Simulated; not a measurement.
Results of a calculation; reference values are marked as such.
Species: Yb+. Configuration: [Kr] 4d10 4f14 5s1.75 5p6 6s1 5d0.25 (fractional occupations, a model configuration).

Code: a radial shooting solver on a logarithmic mesh with Libxc functionals. Model: scalar-relativistic Kohn-Sham, PBE, spin-unpolarised, spherical densities, finite nucleus; Fermi nuclear charge, rms radius 5.3108 fm.

Energy parts (eV):
part                      energy
total                 -382521.11
kinetic                416748.21
electron-nucleus      -941002.44
Hartree                149693.71
exchange-correlation    -7960.60

Orbitals (lengths in bohr, moments of r in powers of bohr):
orbital,occ.,eigenvalue (eV),<r>
1s,2,-61235.19,0.01966
2s,2,-10381.81,0.08334
2p,6,-9152.256,0.07415
3s,2,-2346.022,0.2167
3p,6,-1975.234,0.2162
3d,10,-1523.444,0.1961
4s,2,-467.8011,0.4880
4p,6,-346.0952,0.5183
4d,10,-185.7956,0.5602
4f,14,-10.8454,0.7800
5s,1.75,-62.7454,1.206
5p,6,-35.1159,1.440
5d,0.25,-6.8872,2.715
6s,1,-9.5123,3.502

The highest occupied level is 5d at -6.887 eV. The density falls to 0.001 e/bohr^3 at r = 4.38 bohr.

The run behind this took 0.19 s (wall time) on one thread (processor not recorded).
